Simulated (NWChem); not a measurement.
System: CH$_{6}$AsBO; SMILES B(C)([AsH2])O

The following NWChem deck was run.

```
start job
memory heap 200 mb stack 900 mb global 1100 mb
geometry units angstroms noautosym nocenter noautoz
  B      0.093915    -1.044646     0.001252
  As     0.070885     1.017607     0.111845
  H     -0.888907     1.184743    -1.055792
  H      1.310501     1.238938    -0.750039
  C     -1.249889    -1.854362     0.015125
  H     -2.010554    -1.409988     0.675601
  H     -1.092148    -2.906198     0.298465
  H     -1.680386    -1.842626    -1.002142
  O      1.258952    -1.734259    -0.011834
  H      2.046138    -1.182715    -0.061189
end
basis spherical
  B library pcsseg-1
  As library pcsseg-1
  H library pcsseg-1
  C library pcsseg-1
  O library pcsseg-1
end
dft
  xc slater vwn_5
  iterations 150
end
property
  shielding
end
task dft property
```

Parts of the log:

```
             Northwest Computational Chemistry Package (NWChem) 7.3.0
             --------------------------------------------------------

                             Geometry "geometry" -> ""
                             -------------------------

 Output coordinates in angstroms (scale by  1.889725989 to convert to a.u.)

  No.       Tag          Charge          X              Y              Z
 ---- ---------------- ---------- -------------- -------------- --------------
    1 B                    5.0000     0.09391500    -1.04464600     0.00125200
    2 As                  33.0000     0.07088500     1.01760700     0.11184500
    3 H                    1.0000    -0.88890700     1.18474300    -1.05579200
    4 H                    1.0000     1.31050100     1.23893800    -0.75003900
    5 C                    6.0000    -1.24988900    -1.85436200     0.01512500
    6 H                    1.0000    -2.01055400    -1.40998800     0.67560100
    7 H                    1.0000    -1.09214800    -2.90619800     0.29846500
    8 H                    1.0000    -1.68038600    -1.84262600    -1.00214200
    9 O                    8.0000     1.25895200    -1.73425900    -0.01183400
   10 H                    1.0000     2.04613800    -1.18271500    -0.06118900

 Effective nuclear repulsion energy (a.u.)     233.3017876513

                              NWChem Property Module
                              ----------------------

  itol2e modified to match energy
  convergence criterion.

                                 NWChem DFT Module
                                 -----------------

 Summary of "ao basis" -> "ao basis" (spherical)
 ------------------------------------------------------------------------------
       Tag                 Description            Shells   Functions and Types
 ---------------- ------------------------------  ------  ---------------------
 B                          pcsseg-1                 7       17   3s3p1d
 As                         pcsseg-1                15       41   5s7p3d
 H                          pcsseg-1                 3        5   2s1p
 C                          pcsseg-1                 7       17   3s3p1d
 O                          pcsseg-1                 7       17   3s3p1d

  itol2e modified to match energy
  convergence criterion.

            General Information
            -------------------
          SCF calculation type: DFT
          Wavefunction type:  closed shell.
          No. of atoms     :    10
          No. of electrons :    58
           Alpha electrons :    29
            Beta electrons :    29
          Charge           :     0
          Spin multiplicity:     1
          Use of symmetry is: off; symmetry adaption is: off
          Maximum number of iterations: 150
          AO basis - number of functions:   122
                     number of shells:    54
          Convergence on energy requested:  1.00D-07
          Convergence on density requested:  1.00D-05
          Convergence on gradient requested:  5.00D-04

              XC Information
              --------------
                        Slater Exchange Functional  1.000 local
                      VWN V Correlation Functional  1.000 local

             Grid Information
             ----------------
          Grid used for XC integration:  fine
          Radial quadrature: Mura-Knowles
          Angular quadrature: Lebedev.
          Tag              B.-S. Rad. Rad. Pts. Rad. Cut. Ang. Pts.
          ---              ---------- --------- --------- ---------
          B                   0.85       70          10.0       590
          As                  1.15      140          11.0       974
          H                   0.35       60          13.0       590
          C                   0.70       70          12.0       590
          O                   0.60       70          11.0       590
          Grid pruning is: on
          Number of quadrature shells:   710
          Spatial weights used:  Erf1

      Superposition of Atomic Density Guess
      -------------------------------------

 Sum of atomic energies:       -2373.79196653

      Non-variational initial energy
      ------------------------------

 Total energy =   -2375.630005
 1-e energy   =   -3767.545223
 2-e energy   =    1158.613430
 HOMO         =      -0.276237
 LUMO         =       0.026868

   convergence    iter        energy       DeltaE   RMS-Dens  Diis-err
 ---------------- ----- ----------------- --------- --------- ---------
 d= 0,ls=0.0,diis     1  -2372.8989711640 -2.61D+03  1.11D-02  3.79D+00
 d= 0,ls=0.0,diis     2  -2372.7655758261  1.33D-01  1.17D-02  2.44D+00
 d= 0,ls=0.0,diis     3  -2372.8242054595 -5.86D-02  4.66D-03  2.05D+00
 d= 0,ls=0.0,diis     4  -2372.9968688125 -1.73D-01  1.07D-03  3.53D-02
 d= 0,ls=0.0,diis     5  -2372.9989425536 -2.07D-03  6.09D-04  7.99D-03
  Resetting Diis
 d= 0,ls=0.0,diis     6  -2372.9997509531 -8.08D-04  1.61D-04  4.35D-04
 d= 0,ls=0.0,diis     7  -2372.9998158835 -6.49D-05  6.50D-05  1.85D-05
 d= 0,ls=0.0,diis     8  -2372.9998088753  7.01D-06  3.97D-05  8.51D-05
 d= 0,ls=0.0,diis     9  -2372.9998181854 -9.31D-06  7.94D-06  7.92D-07
 d= 0,ls=0.0,diis    10  -2372.9998182722 -8.68D-08  2.41D-06  1.63D-07

         Total DFT energy =    -2372.999818272204
      One electron energy =    -3771.156546926790
           Coulomb energy =     1263.695299408028
    Exchange-Corr. energy =      -98.840358404726
 Nuclear repulsion energy =      233.301787651283

 Numeric. integr. density =       57.999999229486

                       DFT Final Molecular Orbital Analysis
                       ------------------------------------

 Vector   27  Occ=2.000000D+00  E=-3.217960D-01
              MO Center=  7.6D-02,  4.3D-01, -4.0D-01, r^2= 3.8D+00
   Bfn.  Coefficient  Atom+Function         Bfn.  Coefficient  Atom+Function
  ----- ------------  ---------------      ----- ------------  ---------------
    59     -0.302690   3 H  s                38      0.285757   2 As px
    64      0.265481   4 H  s                41      0.239881   2 As px
   108     -0.152267   9 O  py               60     -0.149981   3 H  s
    65      0.139152   4 H  s               111     -0.128587   9 O  py
    32     -0.110827   2 As px               76      0.111320   5 C  py

 Vector   28  Occ=2.000000D+00  E=-2.728906D-01
              MO Center=  6.7D-02,  1.9D-02, -1.4D-03, r^2= 3.8D+00
   Bfn.  Coefficient  Atom+Function         Bfn.  Coefficient  Atom+Function
  ----- ------------  ---------------      ----- ------------  ---------------
    22      0.285104   2 As s                43      0.262999   2 As pz
    40      0.258928   2 As pz               21      0.248188   2 As s
    20     -0.208200   2 As s                64     -0.200233   4 H  s
    59     -0.175655   3 H  s                42     -0.164053   2 As py
    39     -0.153210   2 As py                8      0.143890   1 B  py

[...]

          -----------------------------------------
          Chemical Shielding Tensors (GIAO, in ppm)
          -----------------------------------------

                                NWChem CPHF Module
                                ------------------

  scftype          =     RHF
  nclosed          =       29
  nopen            =        0
  variables        =     2697
  # of vectors     =        3
  tolerance        = 0.10D-03
  level shift      = 0.00D+00
  max iterations   =       50
  max subspace     =       30

 SCF residual:    8.9602431604869439E-005

Iterative solution of linear equations
  No. of variables     2697
  No. of equations        3
  Maximum subspace       30
        Iterations       50
       Convergence  1.0D-04

   iter   nsub   residual    time
   ----  ------  --------  ---------
     1      3    6.47D-05      70.5

      Atom:    1  B
        Diamagnetic
    195.0380      1.3349     -0.3608
      1.3349    205.1049      0.5899
     -0.3608      0.5899    175.0266

        Paramagnetic
   -218.3282     23.3193      1.6342
     23.3193   -186.8103     -1.6866
      1.6342     -1.6866    -90.0815

        Total Shielding Tensor
    -23.2901     24.6542      1.2734
     24.6542     18.2946     -1.0967
      1.2734     -1.0967     84.9451

           isotropic =      26.6499
          anisotropy =      87.4813

          Principal Components and Axis System
                 1           2           3
               84.9708    -34.7710     29.7499

      1         0.0088      0.9067      0.4217
      2        -0.0132     -0.4215      0.9067
      3         0.9999     -0.0135      0.0083

      Atom:    2  As
        Diamagnetic
   2877.2029      0.6257      0.1059
      0.6257   2880.0480     -0.8302
      0.1059     -0.8302   2874.1314

        Paramagnetic
  -1075.8553     67.4529    -28.9647
     67.4529   -966.1940    -93.7957
    -28.9647    -93.7957  -1227.1882

        Total Shielding Tensor
   1801.3475     68.0786    -28.8589
     68.0786   1913.8541    -94.6259
    -28.8589    -94.6259   1646.9432

           isotropic =    1787.3816
          anisotropy =     281.7288

          Principal Components and Axis System
                 1           2           3
             1975.2008   1770.4213   1616.5228

      1         0.3902      0.9198      0.0406
      2         0.8750     -0.3842      0.2946
      3        -0.2865      0.0794      0.9548

      Atom:    3  H
        Diamagnetic
     28.8510     -2.2024     11.8224
     -2.2024     22.2110     -3.7178
     11.8224     -3.7178     32.3151

        Paramagnetic
      0.4957      1.5127     -3.6632
      1.5127      1.7055      0.7409
     -3.6632      0.7409     -1.2515

        Total Shielding Tensor
     29.3467     -0.6897      8.1592
     -0.6897     23.9165     -2.9769
      8.1592     -2.9769     31.0636

           isotropic =      28.1089
          anisotropy =      16.1731

          Principal Components and Axis System
                 1           2           3
               38.8910     24.3427     21.0932

      1         0.6469      0.4980      0.5775
      2        -0.1772      0.8347     -0.5213
      3         0.7417     -0.2349     -0.6282

      Atom:    4  H
        Diamagnetic
     35.4398      3.9975    -10.9685
      3.9975     22.6375     -3.3269
    -10.9685     -3.3269     25.9144

        Paramagnetic
     -1.3497     -1.0739      3.3710
     -1.0739      1.9521      0.3769
      3.3710      0.3769      1.9045

        Total Shielding Tensor
     34.0901      2.9237     -7.5975
      2.9237     24.5897     -2.9501
     -7.5975     -2.9501     27.8190

           isotropic =      28.8329
          anisotropy =      17.1036

          Principal Components and Axis System
                 1           2           3
               40.2353     24.0250     22.2385

      1         0.7975     -0.4760      0.3707
      2         0.2524      0.8213      0.5116
      3        -0.5480     -0.3145      0.7751

      Atom:    5  C
        Diamagnetic
    256.7405      5.1441     -0.6964
      5.1441    255.2758     -0.0285
     -0.6964     -0.0285    249.3143

        Paramagnetic
    -92.4984     17.6418     -1.3293
     17.6418    -80.0934     -3.3293
     -1.3293     -3.3293    -80.1449

        Total Shielding Tensor
    164.2421     22.7858     -2.0257
     22.7858    175.1824     -3.3577
     -2.0257     -3.3577    169.1694

           isotropic =     169.5313
          anisotropy =      36.3449

          Principal Components and Axis System
                 1           2           3
              193.7613    168.5642    146.2685

      1         0.6102      0.1138      0.7840
      2         0.7767      0.1094     -0.6204
      3        -0.1563      0.9875     -0.0216

      Atom:    6  H
        Diamagnetic
     34.1382     -0.9193     -7.2652
     -0.9193     27.1878      2.5693
     -7.2652      2.5693     27.2172

        Paramagnetic
     -3.2682      1.0807      3.4442
      1.0807      2.7545     -1.6232
      3.4442     -1.6232      1.7145

        Total Shielding Tensor
     30.8700      0.1614     -3.8210
      0.1614     29.9423      0.9461
     -3.8210      0.9461     28.9317

           isotropic =      29.9147
          anisotropy =       5.9721

          Principal Components and Axis System
                 1           2           3
               33.8960     30.0622     25.7857

      1         0.7762      0.2152      0.5926
      2        -0.1166      0.9727     -0.2006
      3        -0.6196      0.0866      0.7801

      Atom:    7  H
        Diamagnetic
     25.5881      1.2379     -0.0507
      1.2379     39.7021     -3.9426
     -0.0507     -3.9426     23.7104

        Paramagnetic
      1.9788     -0.3151     -0.2015
     -0.3151     -3.7345      1.5118
     -0.2015      1.5118      3.2827

        Total Shielding Tensor
     27.5669      0.9228     -0.2522
      0.9228     35.9676     -2.4309
     -0.2522     -2.4309     26.9931

           isotropic =      30.1759
          anisotropy =       9.7624

          Principal Components and Axis System
                 1           2           3
               36.6841     27.4668     26.3766

      1         0.1043      0.9944      0.0161
      2         0.9640     -0.1051      0.2442
      3        -0.2445      0.0099      0.9696

      Atom:    8  H
        Diamagnetic
     28.3522      2.7229      7.1967
      2.7229     25.0017      1.3413
      7.1967      1.3413     34.2034

        Paramagnetic
      0.4642     -1.5784     -3.6102
     -1.5784      3.8164     -0.4094
     -3.6102     -0.4094     -1.2059

        Total Shielding Tensor
     28.8164      1.1445      3.5864
      1.1445     28.8180      0.9318
      3.5864      0.9318     32.9976

           isotropic =      30.2107
          anisotropy =       7.7097

          Principal Components and Axis System
                 1           2           3
               35.3505     28.6668     26.6147

      1         0.4984      0.1247      0.8579
      2         0.2074      0.9437     -0.2577
      3         0.8418     -0.3064     -0.4444

      Atom:    9  O
        Diamagnetic
    409.3132     -3.3759     -1.1345
     -3.3759    385.6238     -0.2334
     -1.1345     -0.2334    375.6862

        Paramagnetic
   -460.4953    -87.7170      6.8240
    -87.7170   -320.5691     -8.4102
      6.8240     -8.4102   -133.7809

        Total Shielding Tensor
    -51.1821    -91.0929      5.6895
    -91.0929     65.0547     -8.6437
      5.6895     -8.6437    241.9052

           isotropic =      85.2593
          anisotropy =     236.2211

          Principal Components and Axis System
                 1           2           3
              242.7400    114.1575   -101.1197

      1         0.0408     -0.4789      0.8769
      2        -0.0694      0.8742      0.4806
      3         0.9968      0.0805     -0.0024

      Atom:   10  H
        Diamagnetic
     41.8915      5.4325     -1.2716
      5.4325     28.3704     -0.3164
     -1.2716     -0.3164     18.5660

        Paramagnetic
    -12.6639     -5.9363      0.5337
     -5.9363     -4.0648      0.0587
      0.5337      0.0587      1.6503

        Total Shielding Tensor
     29.2276     -0.5038     -0.7379
     -0.5038     24.3056     -0.2577
     -0.7379     -0.2577     20.2163

           isotropic =      24.5832
          anisotropy =       7.1259

          Principal Components and Axis System
                 1           2           3
               29.3338     24.2809     20.1349

      1         0.9924      0.0893      0.0846
      2        -0.0955      0.9929      0.0716
      3        -0.0776     -0.0792      0.9938
```

Level: LDA (Slater exchange, VWN5)/pcSseg-1, GIAO. Coordinates come from a PBE0/def2-SVP optimisation. The printed shielding anisotropy is the first printed principal value minus the mean of the other two.
